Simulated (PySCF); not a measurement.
# Gas-phase XPS of B(OCMe2)H3, computed

Compound: B(OCMe2)H3, C₃H₉BO.
Cartesian coordinates in Å at the PBE0-D3(BJ)/def2-SVP level; atoms count from 1:
```xyz
14
C3H9BO angstrom
B     -0.5024   -1.0406   -1.7440
O     -0.4544   -0.9678   -0.1627
C     -0.0055   -0.0198    0.4903
C     -0.0299   -0.1111    1.9746
C      0.5451    1.1794   -0.1803
H      0.9916    0.0068    2.3701
H     -0.6235    0.7220    2.3850
H     -0.4531   -1.0698    2.2965
H     -0.2236    1.5789   -0.8636
H      1.3614    0.8562   -0.8491
H      0.8898    1.9437    0.5252
H      0.6659   -0.9261   -2.1097
H     -1.1805   -0.0762   -2.0924
H     -1.0002   -2.1195   -1.9968
```

Computed with delta-SCF UKS SCAN, pcX-2 on the ionised atom, pcseg-1 elsewhere, spin-free X2C (PySCF). These are vertical core ionisation energies against the vacuum level, from separate self-consistent calculations with and without the core hole.

Q: List the computed XPS lines with their assignment.

A: 
```csv
atom(s),environment,level,binding energy (eV),count
O2,oxygen bonded to B and C,O 1s,539.72,1
C4/C5,carbon bonded to C and 3 H,C 1s,291.98,2
B1,boron bonded to O and 3 H,B 1s,194.08,1
```

Q: Which effective nuclear charge Zeff reproduces each element's mean 1s value in the hydrogen-like formula E = 13.606 eV × Zeff²?

A: B (Z = 5): mean 194.1 eV, Zeff = 3.78, Z − Zeff = 1.22; C (Z = 6): mean 292.0 eV, Zeff = 4.63, Z − Zeff = 1.37; O (Z = 8): mean 539.7 eV, Zeff = 6.30, Z − Zeff = 1.70. Means run over the listed sites, weighted by atom count.

Q: Give the binding energy of B 1s of B1 in hartree and in kJ/mol.

A: 194.08 eV = 7.1323 Eh = 18726 kJ/mol.

Topologically equivalent atoms share the value of their first member; where this conformer doesn't relate them by symmetry, their own values could differ. The list is incomplete; no value stands for C 1s of C3 (hole states with ⟨S²⟩ of 1 or more are left out). Geometry: PBE0-D3(BJ)/def2-SVP, one conformer, isolated molecule.

Time: 73 s of wall time; peak memory 0.52 GiB. Hardware: one thread of an AMD EPYC, shared host with 64 logical CPUs at a one-minute load of 57.
